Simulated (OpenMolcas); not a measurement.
An OpenMolcas run meant for At2+ (ANO-RCC-VDZ, DKH2; inactive shells 1s 2s 2p 3s 3p 3d 4s 4p 4d 4f 5s 5p 5d 6s; intended active space 3 electrons in 3 orbitals (6p)). One step of its input:

```
&RASSCF
FileOrb=start.orb
Symmetry=1
Spin=4
nActEl=3 0 0
Inactive=21 19
Ras2=0 3
CIRoot=1 1 1
SDav=1
CIMx=300
Iter=87 100
PrWF=0.3
OrbListing=Nothing
MaxOrb=0
Atom
>>> COPY $Project.JobIph JOB001
```

Lines from the output:

```
...
      Number of secondary orbitals               4
      Spin quantum number                      1.5
      State symmetry                             1
Orbital specifications:
      -----------------------

      Symmetry species                           1   2
                                                ag  au
      Frozen orbitals                            0   0
      Inactive orbitals                         21  19
      Active orbitals                            0   3
      RAS1 orbitals                              0   0
      RAS2 orbitals                              0   3
      RAS3 orbitals                              0   0
      Secondary orbitals                         1   3
      Deleted orbitals                           0   0
      Number of basis functions                 22  25
      Number of CSFs                             0
      Number of root(s) required                 1
 ************ ERROR ***********
  You can't ask for more roots
  than there are configurations
 ******************************
--- Stop Module: rasscf at  /rc=_RC_INPUT_ERROR_ ---
.####################.
.# User input error #.
.####################.
```

Question: What is wrong with the input?

Answer: The state symmetry names the wrong parity for these configurations.

Timing: the OpenMolcas run behind this lasted 0.27 s of wall time on one thread (processor not recorded). The command was `OMP_NUM_THREADS=1 MOLCAS_MEM=2252 MOLCAS_PROJECT=a pymolcas a.inp > a.log`.
